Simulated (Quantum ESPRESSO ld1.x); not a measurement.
Po, configuration [Xe] 4f14 5d9 6s2 6p4 7s1 (not the ground configuration).

All-electron calculation, non-relativistic Kohn-Sham, LDA (Slater exchange, Perdew-Wang correlation), spin-unpolarised, spherical densities, point nucleus; relativity is left out, which matters for an element this heavy. Program: ld1.x of Quantum ESPRESSO 7.5.

Energy parts (eV):
total: -562451.67
kinetic: 562276.42
electron-nucleus: -1337027.64
Hartree: 222293.79
exchange-correlation: -9994.25

Orbitals (lengths in bohr, moments of r in powers of bohr; r(90%) holds 90 % of the orbital's charge):
orbital  occ.  eigenvalue (eV)  r(90%)
1s          2         -83032.8  0.0320
2s          2         -14087.2   0.116
2p          6         -13583.7   0.103
3s          2         -3406.74   0.277
3p          6         -3164.97   0.269
3d         10         -2712.16   0.243
4s          2         -784.436   0.590
4p          6         -677.189   0.599
4d         10         -478.328   0.619
4f         14         -207.097   0.660
5s          2         -146.849    1.27
5p          6         -109.283    1.37
5d          9         -46.7528    1.68
6s          2         -18.5061    3.15
6p          4         -10.0301    3.82
7s          1          -1.9410    9.44
6d          0          -0.8261    9.53
7p          0          -0.8252    12.5

The highest occupied level is 7s at -1.941 eV. Virial ratio -V/T = 2.00031.

Cost: the calculation behind this needed 1.2 s (wall time) on one thread (processor not recorded).
